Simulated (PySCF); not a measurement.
Finite-field polarisability of Ti(2+) (titanium, charge +2)

[Ar] 3d2, high-spin 3F determinant. Calculation: PySCF 2.14, in x2c-TZVPPall with one added diffuse shell each of s, p, d, f type (7s6p5d3f1g, 80 functions); scalar relativity by spin-free X2C-1e. Frozen: [Ar]. Energy changes in a uniform field (μhartree):

| axis | F (au) | HF | MP2 | CCSD | CCSD(T) |
| --- | --- | --- | --- | --- | --- |
| x | 0.0068 | -99.637 | -101.085 | -102.058 | -102.058 |
| x | 0.0136 | -398.984 | -404.821 | -408.772 | -408.772 |
| y | 0.0068 | -99.637 | -101.085 | -102.058 | -102.058 |
| y | 0.0136 | -398.984 | -404.821 | -408.772 | -408.772 |
| z | 0.0068 | -99.677 | -101.128 | -102.100 | -102.100 |
| z | 0.0136 | -399.634 | -405.502 | -409.443 | -409.443 |

(1) Derive α along x at CCSD(T) from the two fields.

(2) And the mean polarisability at each level?

## Answers

(1) With ΔE = −αF²/2 − γF⁴/24, α = −(16 ΔE(F) − ΔE(2F))/(6F²) = 4.412 bohr³.

(2) HF 4.308, MP2 4.370, CCSD 4.412, CCSD(T) 4.412 bohr³.
